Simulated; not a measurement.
Results of a calculation; reference values are marked as such.
All-electron atom: Hg I in [Hg] (the NIST ground configuration).

Level of theory: scalar-relativistic Kohn-Sham, LDA (Slater exchange, Perdew-Wang correlation), spin-unpolarised, spherical densities, finite nucleus; Fermi nuclear charge, rms radius 5.4648 fm (a radial shooting solver on a logarithmic mesh with Libxc functionals).

Energy parts (eV):
| part | energy |
|---|---|
| total | -533540.65 |
| kinetic | 598398.46 |
| electron-nucleus | -1329077.06 |
| Hartree | 206922.20 |
| exchange-correlation | -9784.26 |

Orbitals (lengths in bohr, moments of r in powers of bohr; r(max) is where P^2 peaks):
orbital,occ.,eigenvalue (eV),r(max),<r>
1s,2,-83069.56,0.01024,0.01660
2s,2,-14725.29,0.05920,0.06998
2p,6,-12708.18,0.04907,0.06330
3s,2,-3494.092,0.1669,0.1808
3p,6,-2911.006,0.1665,0.1822
3d,10,-2295.041,0.1355,0.1651
4s,2,-767.4970,0.3759,0.3996
4p,6,-576.1700,0.3959,0.4258
4d,10,-348.7033,0.4028,0.4492
5s,2,-118.4699,0.8266,0.9006
4f,14,-96.3396,0.3659,0.4826
5p,6,-66.7687,0.9268,1.039
5d,10,-10.0744,1.164,1.501
6s,2,-7.1224,2.201,2.679
6p,0,-1.1854,3.258,4.360

The highest occupied level is 6s at -7.122 eV. Summed over all electrons, <r^2> = 61.13 bohr^2, which gives a Langevin (diamagnetic) susceptibility term of -48.4 x 10^-6 cm^3/mol. The density falls to 0.001 e/bohr^3 at r = 4.30 bohr. The electron density at the nucleus is 2.49e+06 e/bohr^3 (large components only). For comparison, the ionisation energy in NIST's Atomic Spectra Database is 10.438 eV (measured). In exact Kohn-Sham theory the highest level is minus the ionisation energy, but local and semilocal functionals leave it too shallow, through self-interaction and a potential that decays too fast; potentials with the right tail come closer.

The run behind this took 0.18 s (wall time) on one thread (processor not recorded).
